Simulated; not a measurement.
Reactions of CH7BOSSi (`CB(S)O[SiH3]`).

Isolated molecules relaxed with PBE0-D4/def2-TZVP; ΔE leaves out vibrations. CBS: MP2 limit from def2 TZ/QZ plus the TZ coupled-cluster correction, frozen cores. This one scheme is used for every species. def2 core potentials past Kr. For I outer-core shells are correlated without core-valence functions, which leaves a few kJ/mol of doubt a bond. Each species was taken in one conformer, which may not be the lowest.

Order these by ΔE at CCSD(T)/CBS, lowest first. (An estimate is asked.)
A. `CB(S)O[SiH3]` + `FC1CO1` → `F[C@H]1O[C@H]1[SiH3]` + `CB(O)S`
B. `CB(S)O[SiH3]` + `O[SiH3]` → `CB(O[SiH3])O[SiH3]` + H₂S
C. `CB(S)O[SiH3]` + HCl → `CB(Cl)O[SiH3]` + H₂S
D. `CB(S)O[SiH3]` + NH₃ → `CB(N)O[SiH3]` + H₂S
E. `CB(S)O[SiH3]` → `OBCS[SiH3]`
F. `CB(S)O[SiH3]` + HI → `[SiH3]I` + `CB(O)S`
G. `CB(S)O[SiH3]` + `CC(O)O[SiH3]` → `OC([SiH3])O[SiH3]` + `COB(C)S`

B (-0.61 eV), D (-0.43 eV), C (-0.30 eV), F (0.00 eV), A (+0.98 eV), E (+1.63 eV), G (+1.85 eV).

Largest T1 diagnostic: 0.013, for `F[C@H]1O[C@H]1[SiH3]`.

Wall times of runs on species here: PBE0-D4/def2-TZVP vibrational analysis (13 runs), 1.5 s to 5.4 min each. They ran on 2 to 4 threads of various AMD EPYC, Arm Neoverse and Intel Xeon processors (where recorded). Some shared hosts; development build.
